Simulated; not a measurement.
## Ligand exchange: Sc(CH3)2F + CH2F2O → Sc(CH3)2(OH) + CHF3

Species: Sc(CH3)2F, singlet; CH2F2O `OC(F)F`, singlet; Sc(CH3)2(OH), singlet; CHF3 (trifluoromethane) `FC(F)F`, singlet. The partners trade F for OH: Sc–F and C–OH bonds give way to Sc–OH and C–F.

Shapes, held fixed at every level: PBE0-D4/def2-TZVP. Flexible molecules stand in one conformer, not always the lowest. Programs: an electronic-structure code. Electronic energies: no zero-point or thermal term.

```tsv
level	kind	ΔE (kJ/mol)	less CCSD(T)/def2-TZVPP
B3LYP-D4/def2-TZVPP	global hybrid	+64.8	+6.1
wB97X-V/def2-TZVPP	range-separated hybrid	+66.1	+7.4
B2PLYP/def2-TZVPP	double hybrid	+62.8	+4.1
MP2/def2-TZVPP	perturbation theory	+58.0	-0.7
CCSD(T)/def2-SVP	coupled cluster or CI	+59.8	+1.1
CCSD/def2-SVP	coupled cluster or CI	+60.3	+1.6
CCSD/def2-TZVPP	coupled cluster or CI	+58.7	0.0
CCSD(T)/def2-TZVPP	coupled cluster or CI	+58.7	0.0
```

The highest level, CCSD(T)/def2-TZVPP, gives ΔE = +58.7 kJ/mol; the levels span +58.0 to +66.1. The column of differences is taken from that level and isn't an error. No measured value is set beside it here. Outer-core shells of Sc are correlated in most correlated rows, in sets that cover them unevenly.

Time and hardware: 22 timed runs behind this (inputs of 5 to 11 atoms) took 0.5 s to 2.4 min of wall time each (median 4.2 s), on 2 to 4 threads of Arm Neoverse V2 (where recorded). Some hosts were shared with other jobs. The program was a development build.
